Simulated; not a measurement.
The numbers below are computed, except where a source is named.
Cm+, 95 electrons, occupied as [Rn] 5f7 7s2.

Level of theory: non-relativistic Kohn-Sham, exchange-only PBE, spin-polarised, spherical densities, point nucleus; open shells are filled with parallel spins first (spin-orbit coupling, left out, can overturn this in heavy ions); relativity is left out, which matters for an element this heavy (a radial shooting solver on a logarithmic mesh with Libxc functionals).

Energy parts (hartree):
| part | energy |
|---|---|
| total | -28390.9298 |
| kinetic | 28390.9298 |
| electron-nucleus | -67328.0228 |
| Hartree | 11006.7711 |
| exchange | -460.6079 |

Orbitals (lengths in bohr, moments of r in powers of bohr; r(max) is where P^2 peaks):
1s up: occ. 1; eigenvalue (hartree) -4033.493; r(max) 0.01046; <r^2> 0.0003312; <r^4> 2.760e-07
1s down: occ. 1; eigenvalue (hartree) -4033.493; r(max) 0.01046; <r^2> 0.0003312; <r^4> 2.760e-07
2s up: occ. 1; eigenvalue (hartree) -705.9195; r(max) 0.05651; <r^2> 0.005069; <r^4> 0.00004289
2s down: occ. 1; eigenvalue (hartree) -705.9165; r(max) 0.05651; <r^2> 0.005069; <r^4> 0.00004289
2p up: occ. 3; eigenvalue (hartree) -684.0050; r(max) 0.04371; <r^2> 0.003718; <r^4> 0.00002652
2p down: occ. 3; eigenvalue (hartree) -684.0033; r(max) 0.04371; <r^2> 0.003718; <r^4> 0.00002651
3s up: occ. 1; eigenvalue (hartree) -180.6233; r(max) 0.1523; <r^2> 0.03035; <r^4> 0.001361
3s down: occ. 1; eigenvalue (hartree) -180.5779; r(max) 0.1523; <r^2> 0.03035; <r^4> 0.001361
3p up: occ. 3; eigenvalue (hartree) -169.8010; r(max) 0.1426; <r^2> 0.02762; <r^4> 0.001175
3p down: occ. 3; eigenvalue (hartree) -169.7594; r(max) 0.1426; <r^2> 0.02762; <r^4> 0.001175
3d up: occ. 5; eigenvalue (hartree) -149.5790; r(max) 0.1109; <r^2> 0.02081; <r^4> 0.0007432
3d down: occ. 5; eigenvalue (hartree) -149.5486; r(max) 0.1109; <r^2> 0.02081; <r^4> 0.0007430
4s up: occ. 1; eigenvalue (hartree) -46.78801; r(max) 0.3304; <r^2> 0.1344; <r^4> 0.02553
4s down: occ. 1; eigenvalue (hartree) -46.77074; r(max) 0.3304; <r^2> 0.1343; <r^4> 0.02549
4p up: occ. 3; eigenvalue (hartree) -41.71733; r(max) 0.3266; <r^2> 0.1343; <r^4> 0.02601
4p down: occ. 3; eigenvalue (hartree) -41.69876; r(max) 0.3267; <r^2> 0.1342; <r^4> 0.02597
4d up: occ. 5; eigenvalue (hartree) -32.24299; r(max) 0.3134; <r^2> 0.1318; <r^4> 0.02642
4d down: occ. 5; eigenvalue (hartree) -32.22048; r(max) 0.3135; <r^2> 0.1317; <r^4> 0.02636
4f up: occ. 7; eigenvalue (hartree) -19.05690; r(max) 0.2636; <r^2> 0.1209; <r^4> 0.02536
4f down: occ. 7; eigenvalue (hartree) -19.02120; r(max) 0.2637; <r^2> 0.1207; <r^4> 0.02524
5s up: occ. 1; eigenvalue (hartree) -10.54777; r(max) 0.6722; <r^2> 0.5562; <r^4> 0.4313
5s down: occ. 1; eigenvalue (hartree) -10.38588; r(max) 0.6707; <r^2> 0.5528; <r^4> 0.4264
5p up: occ. 3; eigenvalue (hartree) -8.53224; r(max) 0.6905; <r^2> 0.6024; <r^4> 0.5150
5p down: occ. 3; eigenvalue (hartree) -8.36283; r(max) 0.6886; <r^2> 0.5986; <r^4> 0.5092
5d up: occ. 5; eigenvalue (hartree) -4.97983; r(max) 0.7352; <r^2> 0.7366; <r^4> 0.8103
5d down: occ. 5; eigenvalue (hartree) -4.79643; r(max) 0.7324; <r^2> 0.7328; <r^4> 0.8059
5f up: occ. 7; eigenvalue (hartree) -0.87619; r(max) 0.8769; <r^2> 1.457; <r^4> 4.078
5f down: occ. 0; eigenvalue (hartree) -0.69599; r(max) 0.8739; <r^2> 1.568; <r^4> 5.060
6s up: occ. 1; eigenvalue (hartree) -1.76145; r(max) 1.428; <r^2> 2.723; <r^4> 10.63
6s down: occ. 1; eigenvalue (hartree) -1.64085; r(max) 1.448; <r^2> 2.844; <r^4> 11.69
6p up: occ. 3; eigenvalue (hartree) -1.18607; r(max) 1.557; <r^2> 3.423; <r^4> 17.40
6p down: occ. 3; eigenvalue (hartree) -1.09124; r(max) 1.587; <r^2> 3.630; <r^4> 19.76
7s up: occ. 1; eigenvalue (hartree) -0.31611; r(max) 3.540; <r^2> 17.84; <r^4> 468.3
7s down: occ. 1; eigenvalue (hartree) -0.30467; r(max) 3.647; <r^2> 18.86; <r^4> 522.9

The highest occupied level is 7s down at -8.290 eV. The configuration is held as typed, so some empty levels lie below it. Summed over all electrons, <r^2> = 90.25 bohr^2, which gives a Langevin (diamagnetic) susceptibility term of -71.5 x 10^-6 cm^3/mol. The electron density at the nucleus is 6.396e+05 e/bohr^3. Virial ratio -V/T = 2.00000. The density falls to 0.001 e/bohr^3 at r = 5.18 bohr. The spin density at the nucleus is 0.804 e/bohr^3 (1s 0.006, 2s -0.474, 3s -1.199, 4s 0.114, 5s -5.378, 6s 6.929, 7s 0.806).

The calculation behind this took 0.49 s (wall time) on one thread (processor not recorded).
